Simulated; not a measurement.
Two members of one family (Series InMe2X), computed with an electronic-structure code in the gas phase; def2 core potentials for In, no spin–orbit coupling. The two geometries come from different levels. Binding counts from free atoms in the multiplicity of their measured ground term, without zero-point energy. A dash marks a value that wasn't run or was left out as unsound. The structures are stationary points that may keep the symmetry of their start. Remarks come from the PBE and PBE0 runs and from stability tests at other levels; not every state was tested. HOMO above LUMO (over both spins in singlets and doublets, within one spin in higher multiplets; at PBE or PBE0), or a gap under 0.15 eV within one spin, warns that the state may not be the lowest or that an electron is smeared out.

First: InMe2Br (singlet, charge 0, r2SCAN-D4/def2-SVP geometry).

```xyz
10

In    0.145   -0.298    0.313
C     1.259   -0.484   -1.522
H     1.818    0.445   -1.713
H     0.575   -0.663   -2.365
H     1.964   -1.322   -1.433
C    -1.468    0.914    1.071
H    -1.641    0.665    2.126
H    -2.384    0.717    0.493
H    -1.217    1.981    0.978
Br    0.949   -1.957    2.053
```

| level | HOMO (eV) | LUMO (eV) | gap (eV) | vertical IE (eV) | vertical triplet (eV) | binding per atom (eV) |
| --- | --- | --- | --- | --- | --- | --- |
| PBE-D4/def2-TZVP | -6.16 | -2.01 | 4.15 | 8.92 | 4.28 | 3.47 |
| r2SCAN-D4/def2-TZVP | -6.44 | -1.77 | 4.67 | 9.06 | 4.36 | 3.45 |
| PBE0-D4/def2-TZVP | -7.35 | -1.30 | 6.06 | 9.24 | 4.62 | 3.44 |
| r2SCAN0-D4/def2-TZVP | -7.54 | -1.16 | 6.38 | – | – | 3.42 |
| ωB97X-V/def2-TZVP | -9.64 | 0.45 | 10.09 | – | – | 3.45 |

Second: InMe2F (singlet, charge 0, B3LYP-D4/def2-SVP geometry).

Cartesian coordinates in Å:
```
In -0.3389 0.2732 0.0901
C 1.5187 1.3849 0.1791
H 1.9879 1.4067 -0.8153
H 2.2139 0.9088 0.8869
H 1.2976 2.4095 0.5065
C -1.1061 -1.7167 -0.2901
H -0.7477 -2.4085 0.4857
H -0.7634 -2.0770 -1.2708
H -2.2044 -1.6775 -0.2709
F -1.8576 1.4966 0.4988
```

Problem. Estimate the same table for the second.

Solution. 
| level | HOMO (eV) | LUMO (eV) | gap (eV) | vertical IE (eV) | vertical triplet (eV) | binding per atom (eV) |
| --- | --- | --- | --- | --- | --- | --- |
| PBE-D4/def2-TZVP | -6.46 | -1.75 | 4.71 | 9.39 | 4.60 | 3.61 |
| r2SCAN-D4/def2-TZVP | -6.72 | -1.48 | 5.23 | 9.45 | 4.68 | 3.57 |
| PBE0-D4/def2-TZVP | -7.69 | -1.04 | 6.66 | 9.67 | 4.91 | 3.55 |
| r2SCAN0-D4/def2-TZVP | -7.86 | -0.88 | 6.98 | – | – | 3.52 |
| ωB97X-V/def2-TZVP | -9.94 | 0.70 | 10.64 | – | – | 3.57 |

Remarks: gap within one spin near zero at PBE or PBE0 (triplet).

Wall-clock times with 10 atoms in the input: PBE-D4/def2-TZVP single point (6 runs), 1.9 to 8.5 s each; r2SCAN0-D4/def2-TZVP single point (2 runs), 4.2 to 7.5 s each; PBE0-D4/def2-TZVP single point (6 runs), 3.2 to 15 s each; r2SCAN-D4/def2-TZVP single point (6 runs), 3.8 to 11 s each; r2SCAN-D4/def2-SVP relaxation, 8 s; wB97X-V/def2-TZVP single point (2 runs), 8 to 8.5 s each; B3LYP-D4/def2-SVP relaxation, 21 s. They ran on 4 threads of Arm Neoverse V2 or Intel Xeon at 2.5 GHz. Launch command: `dft run in.yaml --threads 4 --pin off --events-out ev --progress --plain --max-ram 3916MiB`. This isn't a like-for-like benchmark. The hosts were shared, so the times are rough. The program was a development build.
